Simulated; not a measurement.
Relaxation of H6S2Si2 (drawn as [SiH3]SS[SiH3]). Method: PBE0/def2-TZVP, restricted as run.

Input:
```yaml
crystal:
  periodic: [false, false, false]
  atoms:
    - { symbol: S, position_ang: [-0.7411, -1.2195, 0.9264] }
    - { symbol: S, position_ang: [0.7056, -1.417, -0.6238] }
    - { symbol: Si, position_ang: [1.9737, 0.0901, 0.235] }
    - { symbol: Si, position_ang: [-1.9713, 0.0871, -0.2553] }
    - { symbol: H, position_ang: [2.3773, -0.3207, 1.588] }
    - { symbol: H, position_ang: [3.1709, 0.2552, -0.6024] }
    - { symbol: H, position_ang: [1.2504, 1.3682, 0.307] }
    - { symbol: H, position_ang: [-3.1611, 0.4694, 0.5193] }
    - { symbol: H, position_ang: [-1.2144, 1.2959, -0.6128] }
    - { symbol: H, position_ang: [-2.3899, -0.6086, -1.4814] }
basis:
  gaussian: { orbitals: def2-TZVP }
hamiltonian:
  xc: pbe0
magnetization:
  spin_polarized: false
relax:
  f_tol: 0.004
  max_steps: 150
  escape_saddle: false
```

Output:

```
[...]
integrals: 0.13 GiB planned
1342 factors; their error is unknown
mean field: 1.14 GiB planned
mean field evaluation 1: about -37510.9936 eV, gradient 1.3e1 eV
mean field evaluation 2: about -37511.4042 eV, gradient 7.9e0 eV
mean field evaluation 4: about -37511.5946 eV, gradient 5.4e-1 eV
mean field evaluation 8: about -37511.7107 eV, gradient 1.5e-1 eV
mean field evaluation 16: about -37511.7107 eV, gradient 2.7e-5 eV
mean field -37511.71072297 eV, -1378.5299427186 hartree, gradient 2.7e-5 eV, S^2 0.000000; 0 other end points of the search recorded, 0 dependent functions left out
the calculation of the forces begins
reference -37511.71075847 eV, -1378.5299440230 hartree; 33, 33 occupied and 151, 151 virtual orbitals, 1342 factors
relax step   1: F+E_penalty+E_count = -37511.71072297 eV  Δ(F+E_penalty+E_count) = +0.000e0 eV  max|allowed force component| = 5.412e-1 eV/Å  Δτ_max = 0.0000 Å  (27 SCF iters, accepted)
these checks for a lower state are left out or cut short: starts, cluster_reference, orbital_swaps, neighbouring_geometries, increment
integrals: 0.13 GiB planned
1342 factors; their error is unknown
mean field: 1.14 GiB planned
mean field -37511.75293905 eV, -1378.5314941307 hartree, gradient 1.7e-5 eV, S^2 0.000000; 0 other end points of the search recorded, 0 dependent functions left out
the calculation of the forces begins
reference -37511.75297477 eV, -1378.5314954434 hartree; 33, 33 occupied and 151, 151 virtual orbitals, 1342 factors
relax step   2: F+E_penalty+E_count = -37511.75293905 eV  Δ(F+E_penalty+E_count) = -4.222e-2 eV  max|allowed force component| = 2.209e-1 eV/Å  Δτ_max = 0.0562 Å  (29 SCF iters, accepted)
these checks for a lower state are left out or cut short: starts, cluster_reference, orbital_swaps, neighbouring_geometries, increment
integrals: 0.13 GiB planned
1342 factors; their error is unknown
mean field: 1.13 GiB planned
mean field -37511.75551870 eV, -1378.5315889312 hartree, gradient 2.3e-5 eV, S^2 0.000000; 0 other end points of the search recorded, 0 dependent functions left out
the calculation of the forces begins
reference -37511.75555459 eV, -1378.5315902499 hartree; 33, 33 occupied and 151, 151 virtual orbitals, 1342 factors
relax step   3: F+E_penalty+E_count = -37511.75551870 eV  Δ(F+E_penalty+E_count) = -2.580e-3 eV  max|allowed force component| = 2.576e-1 eV/Å  Δτ_max = 0.0673 Å  (29 SCF iters, accepted)
these checks for a lower state are left out or cut short: starts, cluster_reference, orbital_swaps, neighbouring_geometries, increment
integrals: 0.13 GiB planned
1342 factors; their error is unknown
mean field: 1.13 GiB planned
mean field evaluation 32: about -37511.6494 eV, gradient 4.0e-3 eV
mean field -37511.76229622 eV, -1378.5318380005 hartree, gradient 1.2e-5 eV, S^2 0.000000; 0 other end points of the search recorded, 0 dependent functions left out
the calculation of the forces begins
reference -37511.76233216 eV, -1378.5318393211 hartree; 33, 33 occupied and 151, 151 virtual orbitals, 1342 factors
relax step   4: F+E_penalty+E_count = -37511.76229622 eV  Δ(F+E_penalty+E_count) = -6.778e-3 eV  max|allowed force component| = 6.759e-2 eV/Å  Δτ_max = 0.0123 Å  (30 SCF iters, accepted)
these checks for a lower state are left out or cut short: starts, cluster_reference, orbital_swaps, neighbouring_geometries, increment
integrals: 0.13 GiB planned
1342 factors; their error is unknown
mean field: 1.13 GiB planned
mean field -37511.76280837 eV, -1378.5318568216 hartree, gradient 1.5e-5 eV, S^2 0.000000; 0 other end points of the search recorded, 0 dependent functions left out
the calculation of the forces begins
reference -37511.76284434 eV, -1378.5318581435 hartree; 33, 33 occupied and 151, 151 virtual orbitals, 1342 factors
relax step   5: F+E_penalty+E_count = -37511.76280837 eV  Δ(F+E_penalty+E_count) = -5.121e-4 eV  max|allowed force component| = 1.662e-2 eV/Å  Δτ_max = 0.0130 Å  (30 SCF iters, accepted)
these checks for a lower state are left out or cut short: starts, cluster_reference, orbital_swaps, neighbouring_geometries, increment
integrals: 0.13 GiB planned
1342 factors; their error is unknown
mean field: 1.13 GiB planned
mean field -37511.76337466 eV, -1378.5318776325 hartree, gradient 1.4e-5 eV, S^2 0.000000; 0 other end points of the search recorded, 0 dependent functions left out
the calculation of the forces begins
reference -37511.76341063 eV, -1378.5318789543 hartree; 33, 33 occupied and 151, 151 virtual orbitals, 1342 factors
relax step   6: F+E_penalty+E_count = -37511.76337466 eV  Δ(F+E_penalty+E_count) = -5.663e-4 eV  max|allowed force component| = 1.333e-2 eV/Å  Δτ_max = 0.0275 Å  (28 SCF iters, accepted)
these checks for a lower state are left out or cut short: starts, cluster_reference, orbital_swaps, neighbouring_geometries, increment
integrals: 0.13 GiB planned
1342 factors; their error is unknown
mean field: 1.13 GiB planned
mean field -37511.76362346 eV, -1378.5318867755 hartree, gradient 1.4e-5 eV, S^2 0.000000; 0 other end points of the search recorded, 0 dependent functions left out
the calculation of the forces begins
reference -37511.76365942 eV, -1378.5318880972 hartree; 33, 33 occupied and 151, 151 virtual orbitals, 1342 factors
relax step   7: F+E_penalty+E_count = -37511.76362346 eV  Δ(F+E_penalty+E_count) = -2.488e-4 eV  max|allowed force component| = 4.151e-3 eV/Å  Δτ_max = 0.0187 Å  (28 SCF iters, accepted)
these checks for a lower state are left out or cut short: starts, cluster_reference, orbital_swaps, neighbouring_geometries, increment
integrals: 0.13 GiB planned
1342 factors; their error is unknown
mean field: 1.13 GiB planned
mean field evaluation 64: about -37511.7637 eV, gradient 1.5e-5 eV
mean field -37511.76369572 eV, -1378.5318894310 hartree, gradient 1.5e-5 eV, S^2 0.000000; 0 other end points of the search recorded, 0 dependent functions left out
the calculation of the forces begins
reference -37511.76373169 eV, -1378.5318907530 hartree; 33, 33 occupied and 151, 151 virtual orbitals, 1342 factors
relax step   8: F+E_penalty+E_count = -37511.76369572 eV  Δ(F+E_penalty+E_count) = -7.226e-5 eV  max|allowed force component| = 4.176e-3 eV/Å  Δτ_max = 0.0182 Å  (29 SCF iters, accepted)
these checks for a lower state are left out or cut short: starts, cluster_reference, orbital_swaps, neighbouring_geometries, increment
integrals: 0.13 GiB planned
1342 factors; their error is unknown
mean field: 1.13 GiB planned
mean field -37511.76369610 eV, -1378.5318894451 hartree, gradient 5.2e-5 eV, S^2 0.000000; 0 other end points of the search recorded, 0 dependent functions left out
the calculation of the forces begins
reference -37511.76373207 eV, -1378.5318907670 hartree; 33, 33 occupied and 151, 151 virtual orbitals, 1342 factors
relax step   9: F+E_penalty+E_count = -37511.76369610 eV  Δ(F+E_penalty+E_count) = -3.831e-7 eV  max|allowed force component| = 2.248e-3 eV/Å  Δτ_max = 0.0013 Å  (20 SCF iters, accepted)
integrals: 0.13 GiB planned
1342 factors; their error is unknown
mean field: 1.13 GiB planned
mean field -37511.76369610 eV, -1378.5318894451 hartree, gradient 5.2e-5 eV, S^2 0.000000; 1 other end points of the search recorded, 0 dependent functions left out
the calculation of the forces begins
reference -37511.76373207 eV, -1378.5318907670 hartree; 33, 33 occupied and 151, 151 virtual orbitals, 1342 factors
Total energy: -37511.76373207 eV, -1378.5318907670 hartree
Atom 0 at    -0.777631    -1.205498     0.854198 Å, force     0.000854     0.000623     0.000963 eV/Å
Atom 1 at     0.742639    -1.387934    -0.556543 Å, force    -0.000841     0.000415    -0.001077 eV/Å
Atom 2 at     2.048507     0.099753     0.266740 Å, force     0.000749    -0.002105     0.000959 eV/Å
Atom 3 at    -2.045909     0.091283    -0.288662 Å, force    -0.000803    -0.002248    -0.000463 eV/Å
Atom 4 at     2.441814    -0.273412     1.646847 Å, force     0.000416     0.001435    -0.000053 eV/Å
Atom 5 at     3.237204     0.119106    -0.625024 Å, force     0.000166     0.000815     0.000159 eV/Å
Atom 6 at     1.381892     1.424943     0.273509 Å, force    -0.000204    -0.000600    -0.000295 eV/Å
Atom 7 at    -3.230936     0.343799     0.571897 Å, force    -0.000144     0.000761    -0.000341 eV/Å
Atom 8 at    -1.344244     1.362248    -0.593397 Å, force     0.000185    -0.000521     0.000423 eV/Å
Atom 9 at    -2.453237    -0.574187    -1.549564 Å, force    -0.000379     0.001424    -0.000274 eV/Å
Dipole moment:     0.003227     0.239087    -0.027440 e Å
```

Vibrations at the relaxed geometry, end of the output:

```
Atom 1 at     0.742639    -1.387934    -0.556543 Å, force    -0.000852     0.000411    -0.001044 eV/Å
Atom 2 at     2.048507     0.099753     0.266740 Å, force     0.000758    -0.002105     0.000952 eV/Å
Atom 3 at    -2.045909     0.091283    -0.288662 Å, force    -0.000816    -0.002245    -0.000453 eV/Å
Atom 4 at     2.441814    -0.273412     1.646847 Å, force     0.000416     0.001435    -0.000053 eV/Å
Atom 5 at     3.237204     0.119106    -0.625024 Å, force     0.000164     0.000814     0.000158 eV/Å
Atom 6 at     1.381892     1.424943     0.273509 Å, force    -0.000222    -0.000591    -0.000296 eV/Å
Atom 7 at    -3.230936     0.343799     0.571897 Å, force    -0.000142     0.000761    -0.000339 eV/Å
Atom 8 at    -1.344244     1.362248    -0.593397 Å, force     0.000207    -0.000515     0.000423 eV/Å
Atom 9 at    -2.453237    -0.574187    -1.549564 Å, force    -0.000377     0.001420    -0.000275 eV/Å
Dipole moment:     0.003228     0.239086    -0.027440 e Å
Vibrations: 67.15 118.91 124.76 169.31 174.56 480.95 495.40 525.77 607.92 619.56 624.44 631.99 893.09 918.74 921.59 925.51 947.03 948.12 2224.76 2227.71 2240.91 2243.03 2246.28 2247.64 cm⁻¹, zero-point energy 1.464571 eV
```

Outcome: the intended bonds are there; minimum. Another start of this set ends 25.6 kcal/mol lower at this level ([SiH3]S[SiH2]S; C1). Bonds are judged by distance (1.2 times the sum of covalent radii, 1.32 for bridging hydrogen, 1.5 where pieces are held stiffly; atoms across a flat four-ring of two O, N, S or halogen bridges, and doubly bridged s-block atoms, are not joined).
